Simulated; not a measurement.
Input (PBE0/def2-QZVPP):
A basis named .json is the Basis Set Exchange file of that set.

Input:
```yaml
crystal:
  periodic: [false, false, false]
  atoms:
    - {symbol: B, position_ang: [-0.02703457, -0.07509924, 0.56928949]}
    - {symbol: F, position_ang: [1.16465345, -0.50045187, 0.21108337]}
    - {symbol: C, position_ang: [-1.06947433, 0.48527479, -0.44364211]}
    - {symbol: H, position_ang: [-2.09689543, 0.38650503, -0.09670412]}
    - {symbol: H, position_ang: [-0.96345684, 0.02310764, -1.43067193]}
    - {symbol: H, position_ang: [-0.86951002, 1.55830167, -0.55696903]}
basis:
  gaussian:
    orbitals: def2-QZVPP.json
hamiltonian:
  xc: {name: PBE0}
magnetization: {spin_polarized: true, initial_magnetization: 1}
```

End of the output:

```
integrals: 0.11 GiB planned
745 factors; their error is unknown
mean field: 1.51 GiB planned
mean field evaluation 1: about -4470.0258 eV, gradient 3.8e1 eV
mean field evaluation 2: about -4468.7275 eV, gradient 4.0e1 eV
mean field evaluation 4: about -4475.8193 eV, gradient 2.6e0 eV
mean field evaluation 8: about -4475.8427 eV, gradient 2.8e-2 eV
mean field evaluation 16: about -4475.8427 eV, gradient 1.0e-5 eV
mean field -4475.84266373 eV, -164.4841840569 hartree, gradient 1.0e-5 eV, S^2 0.751782; 0 other end points of the search recorded, 0 dependent functions left out
reference -4475.84269575 eV, -164.4841852337 hartree; 12, 11 occupied and 249, 250 virtual orbitals, 745 factors
Total energy: -4475.84269575 eV, -164.4841852337 hartree
```

It need not be the lowest isomer of its formula.
